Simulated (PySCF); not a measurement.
Substituent chemical shifts

Parent skeleton `[CH3:1][NH:2][SiH:3]([CH2:4][SiH3:5])[SiH2:6][NH2:7]`; one hydrogen on atom 5 is replaced by X. Hydrogens on one atom are averaged.

[PySCF 2.14: GIAO PBE0/pcSseg-1 shieldings; GFN2-xTB geometry; one averaged value for each set of equivalent atoms; single conformer; relativity neglected; gas phase]

References, each an isolated molecule treated in the same way: TMS for ¹³C (σ = 186.93 ppm), ²⁹Si (σ = 349.16 ppm), ¹H (σ = 31.72 ppm); ¹⁵N (σ = 267.73 ppm) against NH3.

(1) Give δ (ppm) for X = SH, OH, ethynyl, CH3, Cl, NH2, CN, F.

(2) Which position responds most, and to which substituents?

## Answers

(1) 
| X | SMILES | C1 | N2 | Si3 | C4 | Si5 | Si6 | N7 | H(C1) | H(Si3) |
| --- | --- | --- | --- | --- | --- | --- | --- | --- | --- | --- |
| SH | CN[Si@H](C[SiH2]S)[SiH2]N | 33.1 | 16.9 | -30.0 | -4.7 | -29.7 | -62.1 | -5.8 | 2.92 | 5.19 |
| OH | CN[Si@H](C[SiH2]O)[SiH2]N | 31.5 | 17.3 | -26.2 | 5.6 | -27.1 | -57.7 | 6.0 | 2.63 | 5.12 |
| ethynyl | C#C[SiH2]C[Si@@H](NC)[SiH2]N | 35.1 | 24.9 | -24.3 | 5.2 | -71.8 | -54.0 | -5.4 | 2.68 | 5.03 |
| CH3 | CN[Si@H](C[SiH2]C)[SiH2]N | 32.9 | 15.3 | -18.9 | -1.3 | -48.3 | -66.8 | -3.1 | 2.82 | 5.01 |
| Cl | CN[Si@@H](C[SiH2]Cl)[SiH2]N | 33.7 | 17.3 | -26.4 | -0.2 | -9.7 | -57.7 | -7.5 | 2.68 | 5.52 |
| NH2 | CN[Si@H](C[SiH2]N)[SiH2]N | 32.3 | 15.9 | -34.5 | -1.5 | -33.6 | -58.0 | -3.6 | 2.73 | 5.31 |
| CN | CN[Si@H](C[SiH2]C#N)[SiH2]N | 32.4 | 18.7 | -27.4 | -8.4 | -68.6 | -56.1 | -8.6 | 2.76 | 4.99 |
| F | CN[Si@@H](C[SiH2]F)[SiH2]N | 34.7 | 21.3 | -26.7 | -0.8 | 8.5 | -54.4 | -7.2 | 2.72 | 5.47 |

(2) Si5: from -71.8 ppm with ethynyl to 8.5 ppm with F.

Experimental scales use liquid or dissolved standards, which lie at an offset from isolated NH3 (liquid NH3: subtract about 20 ppm).

Time and hardware: 8 timed runs behind this (PBE0/pcSseg-1 NMR shielding; inputs of 21 to 24 atoms) needed 56 to 94 s of wall time each (median 74 s), on one thread of Arm Neoverse V2. The hosts were shared with other jobs.
